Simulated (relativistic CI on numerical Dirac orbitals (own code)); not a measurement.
# Energy levels of Mc XC

Computed by Dirac-Coulomb-Breit CI, orbitals from a KLI potential per configuration, model QED, unscaled Slater integrals (own radial code, finite nucleus).

Configuration list (outside the closed core [Ne]): 3s²3p⁶3d⁸, 3s²3p⁵3d⁹, 3s²3p⁴3d¹⁰, 3s3p⁶3d⁹, 3p⁶3d¹⁰, 3s²3p⁶3d⁷4s, 3s3p⁵3d¹⁰, 3s²3p⁶3d⁷4p, 3s²3p⁶3d⁷4d, 3s²3p⁴3d⁹4s, 3s²3p⁵3d⁸4s, 3s²3p⁶3d⁷4f, 3s²3p⁶3d⁶4s², 3s²3p⁴3d⁹4p, 3s²3p⁶3d⁶4s4p, 3s²3p⁵3d⁸4p, 3s²3p⁴3d⁹4d, 3s²3p⁶3d⁶4s4d, 3s²3p⁶3d⁷5s, 3s²3p⁶3d⁶4p², 3s²3p⁵3d⁷4s², 3s²3p⁵3d⁸4d, 3s3p⁵3d⁹4s, 3s²3p⁶3d⁷5p, 3s²3p⁵3d⁸4f, 3s²3p⁶3d⁶4p4d, 3s²3p⁵3d⁷4s4p, 3s²3p⁶3d⁷5d, 3s3p⁶3d⁸4s, 3s3p⁵3d⁹4p, 3s²3p⁶3d⁷5f, 3s²3p⁶3d⁷5g, 3s²3p⁵3d⁷4p², 3s²3p⁴3d⁸4s², 3s²3p⁶3d⁷6s, 3s3p⁶3d⁸4p. Levels of other configurations are missing.

The lowest level is 3s²3p⁶3d⁸ ³F4, with 82 % of that term; Hund's rules for 3s²3p⁶3d⁸ give ³F with J = 4, in agreement.

```csv
No.,Configuration,Term,J,E (10³ cm⁻¹),%,Next component (%),jj configuration (%)
1,3s²3p⁶3d⁸,³F,4,0.0,82,18 ¹G,3d5/2^4 (100)
2,3s²3p⁶3d⁸,¹D,2,140.8,48,44 ³P,3d5/2^4 (100)
3,3s²3p⁶3d⁸,¹S,0,459.9,57,42 ³P,3d5/2^4 (100)
4,3s²3p⁶3d⁸,³F,3,4356.6,100,,3d3/2^3 3d5/2^5 (100)
5,3s²3p⁶3d⁸,³P,2,4498.8,51,27 ³F,3d3/2^3 3d5/2^5 (100)
6,3s²3p⁶3d⁸,¹G,4,4541.4,82,18 ³F,3d3/2^3 3d5/2^5 (100)
7,3s²3p⁶3d⁸,³P,1,4592.7,100,,3d3/2^3 3d5/2^5 (100)
8,3s²3p⁶3d⁸,³F,2,8815.9,66,29 ¹D,3d3/2^2 3d5/2^6 (100)
9,3s²3p⁶3d⁸,³P,0,9182.1,58,42 ¹S,3d3/2^2 3d5/2^6 (100)
10,3s²3p⁵3d⁹,³F°,4,9719.2,100,,3p3/2^3 3d5/2^5 (100)
11,3s²3p⁵3d⁹,¹D°,2,9868.7,48,41 ³P°,3p3/2^3 3d5/2^5 (100)
12,3s²3p⁵3d⁹,³D°,3,10095.2,73,24 ¹F°,3p3/2^3 3d5/2^5 (100)
13,3s²3p⁵3d⁹,¹P°,1,10263.2,59,32 ³P°,3p3/2^3 3d5/2^5 (100)
14,3s²3p⁵3d⁹,³D°,2,14285.3,54,19 ¹D°,3p3/2^3 3d3/2^3 3d5/2^6 (100)
15,3s²3p⁵3d⁹,³F°,3,14409.9,54,41 ¹F°,3p3/2^3 3d3/2^3 3d5/2^6 (100)
16,3s²3p⁵3d⁹,³P°,0,14417.4,100,,3p3/2^3 3d3/2^3 3d5/2^6 (100)
17,3s²3p⁵3d⁹,³P°,1,14417.8,52,41 ³D°,3p3/2^3 3d3/2^3 3d5/2^6 (100)
18,3s²3p⁴3d¹⁰,³P,2,19901.3,67,33 ¹D,3p3/2^2 (100)
19,3s²3p⁴3d¹⁰,¹S,0,20206.0,66,34 ³P,3p3/2^2 (100)
20,3s²3p⁶3d⁷4s,⁵F,5,34240.2,51,41 ³G,3d5/2^3 4s (100)
21,3s²3p⁶3d⁷4s,³F,4,34299.4,41,23 ¹G,3d5/2^3 4s (100)
22,3s²3p⁶3d⁷4s,³P,2,34464.1,50,18 ³D,3d5/2^3 4s (100)
23,3s²3p⁶3d⁷4s,¹P,1,34487.8,32,31 ³D,3d5/2^3 4s (100)
24,3s²3p⁶3d⁷4s,³D,3,34580.5,54,21 ⁵P,3d5/2^3 4s (100)
25,3s²3p⁶3d⁷4s,¹D,2,34616.1,32,22 ³D,3d5/2^3 4s (100)
26,3s²3p⁶3d⁷4p,³F°,4,35873.7,34,27 ⁵D°,3d5/2^3 4p1/2 (100)
27,3s²3p⁶3d⁷4p,³G°,5,35891.2,36,17 ³H°,3d5/2^3 4p1/2 (100)
28,3s²3p⁵3d⁹,³P°,2,36082.8,47,35 ³D°,3p1/2 3p3/2^4 3d5/2^5 (98)
29,3s²3p⁶3d⁷4p,³P°,1,36085.2,30,22 ³D°,3d5/2^3 4p1/2 (100)
30,3s²3p⁶3d⁷4p,³D°,2,36092.2,29,24 ³F°,3d5/2^3 4p1/2 (100)
```

Energies count from the lowest computed level; ° marks odd parity. Filled j subshells are mostly left out of the jj labels.

The mean weight of the leading LS term, summed over parents, in these 30 levels is 58 %, and that of the leading jj configuration (from the same eigenvectors) 100 %, so jj coupling describes them better and the LS labels are nominal.

At this charge energies of transitions that change n are usually good to better than 1 %, and those within a shell (Δn = 0) to a few per cent.

LS names give the leading component of a level, which can be under half, so a name can repeat, a term be missing and a line seem to break the LS rules.

The calculation behind this took 14 s of wall time on one thread (processor not recorded).
